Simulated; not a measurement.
Two structures of C$_{2}$H$_{4}$ClI, singlet, reached by relaxing down either side of one saddle point (PBE0-D4/def2-TZVP). Energies are electronic, without zero-point energy. Basis: def2-TZVPP and def2-QZVPP; cores frozen in the correlated methods. Filled d shells of the heavier atoms are correlated. Core potentials replace the inner electrons of the atoms past krypton. The def2 sets are not built for correlating such inner shells, so the correlated values are less sure here. Extrapolation: Hartree–Fock as exp(−7.88 √X), correlation as X^−2.97. First:

```csv
atom,x (Å),y (Å),z (Å)
I1,-1.9170,-1.2236,0.7903
C2,-0.6058,0.1307,-0.2563
H3,-0.8087,-0.0682,-1.3047
Cl4,-1.0654,1.8121,0.0411
C5,0.8294,-0.1179,0.1169
H6,1.4738,0.5539,-0.4562
H7,1.1008,-1.1501,-0.1105
H8,0.9930,0.0630,1.1794
```

Second:

```json
{"atom": "I1", "x (Å)": "-1.4097", "y (Å)": "-1.4274", "z (Å)": "2.5427"}
{"atom": "C2", "x (Å)": "-0.1650", "y (Å)": "0.4788", "z (Å)": "-0.9345"}
{"atom": "H3", "x (Å)": "-0.6539", "y (Å)": "-0.0787", "z (Å)": "-1.7237"}
{"atom": "Cl4", "x (Å)": "-1.0190", "y (Å)": "1.8974", "z (Å)": "-0.4835"}
{"atom": "C5", "x (Å)": "0.9695", "y (Å)": "0.0994", "z (Å)": "-0.3696"}
{"atom": "H6", "x (Å)": "1.4436", "y (Å)": "0.6769", "z (Å)": "0.4143"}
{"atom": "H7", "x (Å)": "1.4539", "y (Å)": "-0.8094", "z (Å)": "-0.7054"}
{"atom": "H8", "x (Å)": "-0.6194", "y (Å)": "-0.8371", "z (Å)": "1.2597"}
```

Q: Which bonds change from the first to the second?

A: C₂H₄ClI (CC(Cl)I) → C₂H₃Cl (C=CCl) + HI; bonds formed: I1–H8; bonds broken: I1–C2, C5–H8.

Q: Give the saddle point's structure and its height above each. (Judge from chemistry; the value comes from the calculation.)

A: By the calculation: 2.377 eV above the first and 1.450 eV above the second (CCSD(T) at an estimated basis limit (MP2 extrapolated from triple and quadruple zeta, plus CCSD(T) − MP2 in triple zeta)).
```
8
angstrom
I -1.6638 -1.3139 1.7042
C -0.3495 0.3755 -0.6765
H -0.9508 -0.3111 -1.2600
Cl -0.9367 1.9267 -0.5962
C 0.8182 -0.0298 0.0022
H 1.4610 0.7660 0.3669
H 1.3323 -0.8657 -0.4718
H 0.2893 -0.5477 0.9311
```

T1 diagnostic: at most 0.041. The T1 diagnostic is large here, which may signal multireference character or strong orbital relaxation, so CCSD(T) is less sure.

For scale, one of the runs: CCSD(T)/def2-TZVPP, 210 basis functions, launched by `dft run in.yaml --threads 4 --pin off --events-out ev --progress --plain --max-ram 9574MiB`. Time: 94 s of wall clock on 4 CPU threads of a Oxide Virtual Turin-like; the host was shared. Peak host memory: 3.3 GiB.
